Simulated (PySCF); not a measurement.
C2H3, charge +1, singlet, at a GFN2-xTB geometry (a state made from the parent by changing its charge), with bond 4-2 at 1.6 times its length; PySCF with R2SCAN/def2-SVP.

Input for PySCF:
```python
from pyscf import gto, scf, dft

mol = gto.M(
    atom='''
C     0.67175105   -0.09177650    0.01549365
C    -0.55011152    0.07515777   -0.01268809
H     1.73358218   -0.23684682    0.03998434
H    -1.45373549    1.58525790   -0.08011974
H    -1.34854289   -0.68241113   -0.00198485
''',
    basis='def2-svp',
    charge=1,
    verbose=4,
)

mf = dft.RKS(mol)
mf.xc = 'r2scan'
mf.diis_space = 2
mf.kernel()
```

### Question
Predict the main parts of the log of this PySCF run.

### Answer

```
PySCF version 2.14.0

[INPUT] verbose = 4
[INPUT] num. atoms = 5
[INPUT] num. electrons = 14
[INPUT] charge = 1
[INPUT] spin (= nelec alpha-beta = 2S) = 0
[INPUT] symmetry False subgroup None
[INPUT] Mole.unit = angstrom
[INPUT] Symbol           X                Y                Z      unit          X                Y                Z       unit  Magmom
[...]
nuclear repulsion = 27.6975883207239
number of shells = 21
number of NR pGTOs = 69
number of NR cGTOs = 43
basis = def2-svp
ecp = {}

******** <class 'pyscf.dft.rks.RKS'> ********
method = RKS
initial guess = minao
damping factor = 0
level_shift factor = 0
DIIS = <class 'pyscf.scf.diis.CDIIS'>
diis_start_cycle = 1
diis_space = 2
diis_damp = 0
SCF conv_tol = 1e-09
SCF conv_tol_grad = None
SCF max_cycles = 50
direct_scf = True
direct_scf_tol = 1e-13
XC library pyscf.dft.libxc version 7.1.2
    S. Lehtola, C. Steigemann, M. J. T. Oliveira, and M. A. L. Marques,  SoftwareX 7, 1–5 (2018)
XC functionals = r2scan
    J. W. Furness, A. D. Kaplan, J. Ning, J. P. Perdew, and J. Sun,  J. Phys. Chem. Lett. 11, 8208–8215 (2020)
    J. W. Furness, A. D. Kaplan, J. Ning, J. P. Perdew, and J. Sun,  J. Phys. Chem. Lett. 11, 9248–9248 (2020)
    J. W. Furness, A. D. Kaplan, J. Ning, J. P. Perdew, and J. Sun,  J. Phys. Chem. Lett. 11, 8208–8215 (2020)
    J. W. Furness, A. D. Kaplan, J. Ning, J. P. Perdew, and J. Sun,  J. Phys. Chem. Lett. 11, 9248–9248 (2020)
radial grids:
    Treutler-Ahlrichs [JCP 102, 346 (1995); DOI:10.1063/1.469408] (M4) radial grids

becke partition: Becke, JCP 88, 2547 (1988); DOI:10.1063/1.454033
pruning grids: <function nwchem_prune>
grids dens level: 3
symmetrized grids: False
atomic radii adjust function: <function treutler_atomic_radii_adjust>
small_rho_cutoff = 0
Set gradient conv threshold to 3.16228e-05
Initial guess from minao.
tot grids = 57664
init E= -77.7036821209811
[...]
cycle= 1 E= -77.353577747738  delta_E= 0.35  |g|= 0.238  |ddm|= 2.17
[...]
cycle= 2 E= -77.3023411735508  delta_E= 0.0512  |g|= 0.421  |ddm|= 0.719
[...]
cycle= 3 E= -77.3784126457303  delta_E= -0.0761  |g|= 0.0776  |ddm|= 0.496
[...]
cycle= 4 E= -77.3757734373438  delta_E= 0.00264  |g|= 0.129  |ddm|= 0.153
[...]
cycle= 5 E= -77.3789421306867  delta_E= -0.00317  |g|= 0.0671  |ddm|= 0.125
[...]
cycle= 6 E= -77.3747899622292  delta_E= 0.00415  |g|= 0.118  |ddm|= 0.172
[...]
cycle= 7 E= -77.3775880562768  delta_E= -0.0028  |g|= 0.105  |ddm|= 0.165
[...]
cycle= 8 E= -77.3758511006787  delta_E= 0.00174  |g|= 0.112  |ddm|= 0.155
[...]
cycle= 9 E= -77.3725605776366  delta_E= 0.00329  |g|= 0.146  |ddm|= 0.214
[...]
cycle= 10 E= -77.3703109009165  delta_E= 0.00225  |g|= 0.192  |ddm|= 0.241
[...]
cycle= 11 E= -77.3716697839205  delta_E= -0.00136  |g|= 0.144  |ddm|= 0.223
[...]
cycle= 12 E= -77.3485818287949  delta_E= 0.0231  |g|= 0.297  |ddm|= 0.387
[...]
cycle= 13 E= -77.3683991576367  delta_E= -0.0198  |g|= 0.204  |ddm|= 0.325
[...]
cycle= 14 E= -77.3495709162924  delta_E= 0.0188  |g|= 0.268  |ddm|= 0.386
[...]
cycle= 15 E= -77.3373866767445  delta_E= 0.0122  |g|= 0.364  |ddm|= 0.507
[...]
cycle= 16 E= -77.3401639208927  delta_E= -0.00278  |g|= 0.371  |ddm|= 0.474
[...]
cycle= 17 E= -77.3209161017359  delta_E= 0.0192  |g|= 0.367  |ddm|= 0.565
[...]
cycle= 18 E= -77.2155027228687  delta_E= 0.105  |g|= 0.722  |ddm|= 0.867
[...]
cycle= 19 E= -77.3183671449217  delta_E= -0.103  |g|= 0.435  |ddm|= 0.689
[...]
cycle= 20 E= -77.2147044381023  delta_E= 0.104  |g|= 0.61  |ddm|= 0.92
[...]
cycle= 21 E= -77.1936477638002  delta_E= 0.0211  |g|= 0.779  |ddm|= 1.09
[...]
cycle= 22 E= -77.2276752858789  delta_E= -0.034  |g|= 0.712  |ddm|= 0.937
[...]
cycle= 23 E= -77.1697402009387  delta_E= 0.0579  |g|= 0.686  |ddm|=  1.1
[...]
cycle= 24 E= -76.8259781201974  delta_E= 0.344  |g|= 1.32  |ddm|= 1.55
[...]
cycle= 25 E= -77.1955865038802  delta_E= -0.37  |g|= 0.757  |ddm|= 1.24
[...]
cycle= 26 E= -77.005567698174  delta_E= 0.19  |g|= 0.917  |ddm|= 1.45
[...]
cycle= 27 E= -76.8351870779215  delta_E= 0.17  |g|= 1.31  |ddm|= 1.71
[...]
cycle= 28 E= -77.059946240113  delta_E= -0.225  |g|= 1.04  |ddm|= 1.45
[...]
cycle= 29 E= -76.975026753543  delta_E= 0.0849  |g|= 0.953  |ddm|= 1.57
[...]
cycle= 30 E= -76.4074981180913  delta_E= 0.568  |g|= 1.71  |ddm|= 2.05
[...]
cycle= 31 E= -77.0440266981178  delta_E= -0.637  |g|= 1.05  |ddm|=  1.7
[...]
cycle= 32 E= -76.870080815797  delta_E= 0.174  |g|= 1.08  |ddm|= 1.76
[...]
cycle= 33 E= -76.4080497569443  delta_E= 0.462  |g|= 1.71  |ddm|= 2.14
[...]
cycle= 34 E= -76.9603502143397  delta_E= -0.552  |g|= 1.19  |ddm|= 1.81
[...]
cycle= 35 E= -76.8528693544821  delta_E= 0.107  |g|=  1.1  |ddm|= 1.82
[...]
cycle= 36 E= -76.2091178308937  delta_E= 0.644  |g|= 1.86  |ddm|= 2.28
[...]
cycle= 37 E= -76.9574476984317  delta_E= -0.748  |g|= 1.19  |ddm|= 1.92
[...]
cycle= 38 E= -76.8176846699104  delta_E= 0.14  |g|= 1.14  |ddm|= 1.88
[...]
cycle= 39 E= -76.2116892728024  delta_E= 0.606  |g|= 1.86  |ddm|= 2.31
[...]
cycle= 40 E= -76.92864620394  delta_E= -0.717  |g|= 1.24  |ddm|= 1.95
[...]
cycle= 41 E= -76.8126078473873  delta_E= 0.116  |g|= 1.14  |ddm|= 1.89
[...]
cycle= 42 E= -76.1520821996548  delta_E= 0.661  |g|=  1.9  |ddm|= 2.35
[...]
cycle= 43 E= -76.9282994279346  delta_E= -0.776  |g|= 1.24  |ddm|= 1.98
[...]
cycle= 44 E= -76.8030949966195  delta_E= 0.125  |g|= 1.15  |ddm|= 1.91
[...]
cycle= 45 E= -76.1540471340259  delta_E= 0.649  |g|=  1.9  |ddm|= 2.36
[...]
cycle= 46 E= -76.9198564589628  delta_E= -0.766  |g|= 1.25  |ddm|= 1.99
[...]
cycle= 47 E= -76.8018227806141  delta_E= 0.118  |g|= 1.16  |ddm|= 1.91
[...]
cycle= 48 E= -76.1374891512792  delta_E= 0.664  |g|= 1.91  |ddm|= 2.37
[...]
cycle= 49 E= -76.9197454277004  delta_E= -0.782  |g|= 1.25  |ddm|=    2
[...]
cycle= 50 E= -76.7992392567654  delta_E= 0.121  |g|= 1.16  |ddm|= 1.92
SCF not converged.
SCF energy = -76.7992392567654
```

Convergence was not reached.
